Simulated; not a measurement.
Reactions of `O[SiH](F)[SiH2]F`.

Calculated with an electronic-structure code (gas phase, PBE0-D4/def2-TZVP geometries, no zero-point term in ΔE). CCSD(T)/CBS is the MP2 limit (def2-TZVPP, def2-QZVPP) plus CCSD(T) − MP2 in def2-TZVPP, frozen cores. This one scheme is used for every species. Elements past krypton have def2 core potentials. For Br, Ge, Se, Te outer-core shells are correlated without core-valence functions, which leaves a few kJ/mol of doubt a bond. Scalar relativity is left out up to krypton. Each species was taken in one conformer, which may not be the lowest.

**Question.** Order these by ΔE at CCSD(T)/CBS, lowest first. (Estimate.)
A. `O[SiH](F)[SiH2]F` + `[SH][GeH3]` → `O[SiH](F)[S][GeH3]` + `F[SiH3]`
B. `O[SiH](F)[SiH2]F` + `BC(=C)O` → `BC(=C)O[SiH2]F` + `O[SiH2]F`
C. `O[SiH](F)[SiH2]F` + HBr → `O[SiH](F)[SiH2]Br` + H–F
D. `O[SiH](F)[SiH2]F` + H₂Te → `O[SiH](F)[TeH]` + `F[SiH3]`
E. `O[SiH](F)[SiH2]F` + `B[SeH]` → `F[SiH2][SeH]` + `B[SiH](O)F`
F. `O[SiH](F)[SiH2]F` + `O[SiH](O)S` → `O[SiH](O)S[SiH](O)F` + `F[SiH3]`
G. `O[SiH](F)[SiH2]F` + `SC1=N[SiH2]1` → `O[SiH](F)[SiH2]S` + `FC1=N[SiH2]1`
H. `O[SiH](F)[SiH2]F` + NH₃ → `N[SiH2][SiH](O)F` + H–F

**Answer.** B (-1.28 eV), F (-1.11 eV), A (-1.02 eV), D (-0.86 eV), C (+0.20 eV), E (+0.37 eV), H (+0.81 eV), G (+1.08 eV).

Largest T1 diagnostic: 0.016, for `SC1=N[SiH2]1`.

Wall-clock times of runs on species here: PBE0-D4/def2-TZVP vibrational analysis (18 runs), 1.2 s to 6.5 min each. They ran on 2 to 4 threads of various AMD EPYC, Arm Neoverse and Intel Xeon processors (where recorded). Some shared hosts; development build.
